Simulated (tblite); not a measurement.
Calculated harmonic vibrations of the isolated species, GFN2-xTB (tblite), most abundant isotopes, no scaling. Against measured fundamentals such values can be off by several per cent, at times by over 20. Modes of hydrogen on silicon can be 10 to 20 % off. One conformer each. Thermal functions are those of the rigid rotor and harmonic oscillator, without mixing of conformers.

Question: Order these by their ideal-gas entropy at 298.15 K and 1 bar, highest first (J/(mol K)).
A. `C(F)([C@@H]([SiH3])C[SiH3])=C(F)F`
B. `C=NCC1(C#N)CC1`
C. `C/C(F)=C/C#N`
D. `C=C/N=C/C#CCN`
E. `n1cpccc1SC`
F. `FC(F)(F)C1C[SiH2][SiH2]C1`

Answer: A (474.8), F (419.3), D (411.2), E (383.7), B (379.2), C (331.7).

```tsv
SMILES	atoms	mass (u)	symmetry number	modes under 300 cm⁻¹	ZPE (kJ/mol)	S translation (J/(mol K))	S rotation	S vibration	S	Cp
FC(F)=C(F)[C@@H]([SiH3])C[SiH3]	18	170.02	1	10	291.4	172.9	128.8	173.1	474.8	198.0
FC(F)(F)C1C[SiH2][SiH2]C1	18	170.02	1	6	312.6	172.9	124.7	121.7	419.3	181.6
C=C/N=C/C#CCN	16	108.07	1	7	326.0	167.3	121.4	122.5	411.2	144.4
CSc1ccpcn1	14	143.00	1	5	256.1	170.8	122.1	90.9	383.7	133.7
C=NCC1(C#N)CC1	16	108.07	1	6	332.7	167.3	118.2	93.7	379.2	131.8
C/C(F)=C/C#N	10	85.03	1	3	182.0	164.3	110.9	56.5	331.7	97.7
```

Entropies and Cp are for 298.15 K and 1 bar.

Cost: 3 of the runs behind this (GFN2-xTB harmonic vibrations; inputs of 16 to 18 atoms) needed 0.46 to 1.4 s of wall time each, on one thread of various Arm Neoverse processors. The hosts were shared with other jobs, which can slow a run.
